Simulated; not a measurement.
`C[O][GeH]([OH])[F]` → `OC(F)[O][GeH3]`  (isomerisation)

Gas-phase electronic energies from the program, PBE0-D4/def2-TZVP geometries. CBS: MP2 limit from def2 TZ/QZ plus the TZ coupled-cluster correction, frozen cores. Functionals use def2-TZVPP. B3LYP here is the variant with VWN-RPA as its local correlation; programs differ in this. For Ge outer-core shells are correlated without core-valence functions, which leaves a few kJ/mol of doubt a bond. Scalar relativity is left out up to krypton. One conformer a species, not always the lowest.

```
          level  ΔE (kJ/mol)
            PBE        161.7
          B3LYP        174.7
CCSD/def2-TZVPP        181.5
  HF/def2-QZVPP        183.6
```

What does CCSD(T)/CBS give? (An estimate is asked.)

The program gave: +184.7 kJ/mol. The listed levels differ from it by -23.0, -10.0, -3.2, -1.1 kJ/mol.

Largest T1 diagnostic among the species: 0.012.

CCSD(T)/CBS has its own doubt, a few kJ/mol and more with outer-core shells, so smaller differences from it don't rank the levels.

Wall times of runs on species here: CCSD(T)/def2-TZVPP single point (2 runs), 7 s to 4.3 min each. They ran on 2 to 4 threads of AMD EPYC 7R13 or Arm Neoverse V1, plus one NVIDIA H100 GPU for one of the runs. Shared hosts and GPUs; development build.
